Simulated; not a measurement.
The numbers below are computed, except where a source is named.
Species: Db I. Configuration: [Rn] 5f14 6d3 7p2 (not the ground configuration). Code: a radial shooting solver on a logarithmic mesh with Libxc functionals. Model: Dirac Kohn-Sham, PBE, spin-unpolarised, spherical densities, finite nucleus; open shells fill j = l - 1/2 first; Fermi nuclear charge, rms radius 5.96 fm (estimated from 0.836 A^(1/3) + 0.57 fm).

Unscreened Slater integrals over Kohn-Sham orbitals (hartree). Large and small components are both included. Empty in this configuration: 6d5/2.

\begin{tabular}{lr}
integral & value \\ \hline
F0(7p1/2,7p1/2) & 0.22438 \\
F0(7p1/2,6d3/2) & 0.26798 \\
G1(7p1/2,6d3/2) & 0.091344 \\
F0(7p1/2,5f7/2) & 0.29330 \\
G4(7p1/2,5f7/2) & 0.0083042 \\
F0(7p1/2,5f5/2) & 0.29370 \\
G2(7p1/2,5f5/2) & 0.0089175 \\
F0(7p1/2,6d5/2) & 0.26249 \\
G3(7p1/2,6d5/2) & 0.069298 \\
F0(6d3/2,6d3/2) & 0.38942 \\
F2(6d3/2,6d3/2) & 0.19849 \\
F0(6d3/2,5f7/2) & 0.50057 \\
F2(6d3/2,5f7/2) & 0.14279 \\
G3(6d3/2,5f7/2) & 0.051875 \\
G5(6d3/2,5f7/2) & 0.039674 \\
F0(6d3/2,5f5/2) & 0.50219 \\
F2(6d3/2,5f5/2) & 0.13877 \\
G1(6d3/2,5f5/2) & 0.060084 \\
G3(6d3/2,5f5/2) & 0.047910 \\
F0(6d3/2,6d5/2) & 0.37107 \\
F2(6d3/2,6d5/2) & 0.18732 \\
G2(6d3/2,6d5/2) & 0.18648 \\
G4(6d3/2,6d5/2) & 0.12129 \\
F0(5f7/2,5f7/2) & 0.99247 \\
F2(5f7/2,5f7/2) & 0.49580 \\
F4(5f7/2,5f7/2) & 0.32590 \\
F6(5f7/2,5f7/2) & 0.24027 \\
F0(5f7/2,5f5/2) & 1.0066 \\
F2(5f7/2,5f5/2) & 0.50310 \\
F4(5f7/2,5f5/2) & 0.33089 \\
G2(5f7/2,5f5/2) & 0.50197 \\
G4(5f7/2,5f5/2) & 0.33028 \\
G6(5f7/2,5f5/2) & 0.24361 \\
F0(5f7/2,6d5/2) & 0.46262 \\
F2(5f7/2,6d5/2) & 0.12068 \\
F4(5f7/2,6d5/2) & 0.058032 \\
G1(5f7/2,6d5/2) & 0.050434 \\
G3(5f7/2,6d5/2) & 0.040289 \\
G5(5f7/2,6d5/2) & 0.031033 \\
F0(5f5/2,5f5/2) & 1.0214 \\
F2(5f5/2,5f5/2) & 0.51119 \\
F4(5f5/2,5f5/2) & 0.33655 \\
F0(5f5/2,6d5/2) & 0.46390 \\
F2(5f5/2,6d5/2) & 0.11702 \\
F4(5f5/2,6d5/2) & 0.055327 \\
G1(5f5/2,6d5/2) & 0.045250 \\
G3(5f5/2,6d5/2) & 0.037047 \\
G5(5f5/2,6d5/2) & 0.028772 \\
F0(6d5/2,6d5/2) & 0.35504 \\
F2(6d5/2,6d5/2) & 0.17913 \\
F4(6d5/2,6d5/2) & 0.11614 \\
\end{tabular}

Time and hardware: the run behind this took 0.25 s of wall time on one thread (processor not recorded).
